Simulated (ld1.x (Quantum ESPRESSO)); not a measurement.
## oxygen (O) RRKJ: all-electron and pseudo phase curves

- Element: oxygen (O)
- Generator: ld1.x (Quantum ESPRESSO) 7.5
- Type: norm-conserving RRKJ (Kleinman–Bylander form)
- Functional: PBE
- Relativity: scalar-relativistic
- Frozen core: [He]
- Valence charge: 6
- Reference configuration: 2s2 2p2.5 (charge +1.5)
- Partial waves: 2s (bound): rc 0.85 bohr; 3d channel at 0.1 Ry: rc 0.90 bohr; 2p (bound): rc 1.00 bohr
- Local potential: the p channel
- Core correction: none

The phase is arctan(r·u′/u) with u = r·R(r), unwrapped; energies in Ry, scanned from -6 to 5 Ry. A pole is an energy at which the radial function vanishes at the test radius. The pseudo phase is shifted by a multiple of π to meet the all-electron one at the reference energy, and phase errors are pseudo minus all-electron; the curves can meet again beyond the range given. Levels narrower than the energy grid can be missing from the lists of poles.

Q: For each channel, where are the poles, and over which energies does the pseudopotential scatter like the atom?

A:

| channel | radius (bohr) | reference energy (Ry) | poles, all-electron | poles, pseudo | unbroken range about the reference energy with phases within 0.05 rad | phase error 1 Ry above the reference energy (rad) |
| --- | --- | --- | --- | --- | --- | --- |
| s | 1.09 | -3.58 | 2.78 | 2.77 | the whole range | +0.000 |
| p | 1.09 | -2.46 | 1.95 | 2.06 | the whole range | +0.001 |
| d | 1.09 | 0.10 | none | none | the whole range | -0.000 |

Phases in the d channel:

```json
{"E (Ry)": "-6.00", "all-electron": "1.242", "pseudo": "1.242"}
{"E (Ry)": "-5.74", "all-electron": "1.237", "pseudo": "1.237"}
{"E (Ry)": "-5.48", "all-electron": "1.232", "pseudo": "1.232"}
{"E (Ry)": "-5.22", "all-electron": "1.226", "pseudo": "1.226"}
{"E (Ry)": "-4.96", "all-electron": "1.220", "pseudo": "1.220"}
{"E (Ry)": "-4.70", "all-electron": "1.214", "pseudo": "1.214"}
{"E (Ry)": "-4.44", "all-electron": "1.208", "pseudo": "1.208"}
{"E (Ry)": "-4.18", "all-electron": "1.201", "pseudo": "1.201"}
{"E (Ry)": "-3.92", "all-electron": "1.194", "pseudo": "1.194"}
{"E (Ry)": "-3.66", "all-electron": "1.187", "pseudo": "1.187"}
{"E (Ry)": "-3.40", "all-electron": "1.179", "pseudo": "1.179"}
{"E (Ry)": "-3.14", "all-electron": "1.171", "pseudo": "1.171"}
{"E (Ry)": "-2.88", "all-electron": "1.163", "pseudo": "1.163"}
{"E (Ry)": "-2.62", "all-electron": "1.153", "pseudo": "1.153"}
{"E (Ry)": "-2.36", "all-electron": "1.144", "pseudo": "1.144"}
{"E (Ry)": "-2.10", "all-electron": "1.134", "pseudo": "1.134"}
{"E (Ry)": "-1.84", "all-electron": "1.123", "pseudo": "1.123"}
{"E (Ry)": "-1.58", "all-electron": "1.111", "pseudo": "1.111"}
{"E (Ry)": "-1.32", "all-electron": "1.099", "pseudo": "1.099"}
{"E (Ry)": "-1.06", "all-electron": "1.086", "pseudo": "1.086"}
{"E (Ry)": "-0.80", "all-electron": "1.072", "pseudo": "1.072"}
{"E (Ry)": "-0.54", "all-electron": "1.056", "pseudo": "1.056"}
{"E (Ry)": "-0.28", "all-electron": "1.040", "pseudo": "1.040"}
{"E (Ry)": "-0.02", "all-electron": "1.022", "pseudo": "1.022"}
{"E (Ry)": "0.24", "all-electron": "1.003", "pseudo": "1.003"}
{"E (Ry)": "0.50", "all-electron": "0.983", "pseudo": "0.983"}
{"E (Ry)": "0.76", "all-electron": "0.960", "pseudo": "0.960"}
{"E (Ry)": "1.02", "all-electron": "0.936", "pseudo": "0.935"}
{"E (Ry)": "1.28", "all-electron": "0.909", "pseudo": "0.908"}
{"E (Ry)": "1.54", "all-electron": "0.879", "pseudo": "0.879"}
{"E (Ry)": "1.80", "all-electron": "0.846", "pseudo": "0.846"}
{"E (Ry)": "2.06", "all-electron": "0.810", "pseudo": "0.810"}
{"E (Ry)": "2.32", "all-electron": "0.770", "pseudo": "0.770"}
{"E (Ry)": "2.58", "all-electron": "0.726", "pseudo": "0.725"}
{"E (Ry)": "2.84", "all-electron": "0.677", "pseudo": "0.676"}
{"E (Ry)": "3.10", "all-electron": "0.622", "pseudo": "0.620"}
{"E (Ry)": "3.36", "all-electron": "0.560", "pseudo": "0.558"}
{"E (Ry)": "3.62", "all-electron": "0.492", "pseudo": "0.489"}
{"E (Ry)": "3.88", "all-electron": "0.416", "pseudo": "0.412"}
{"E (Ry)": "4.14", "all-electron": "0.332", "pseudo": "0.328"}
{"E (Ry)": "4.40", "all-electron": "0.241", "pseudo": "0.235"}
{"E (Ry)": "4.66", "all-electron": "0.142", "pseudo": "0.134"}
{"E (Ry)": "4.92", "all-electron": "0.037", "pseudo": "0.028"}
```

Time and hardware: the calculation behind this took 0.85 s (wall time) on one thread (processor not recorded).
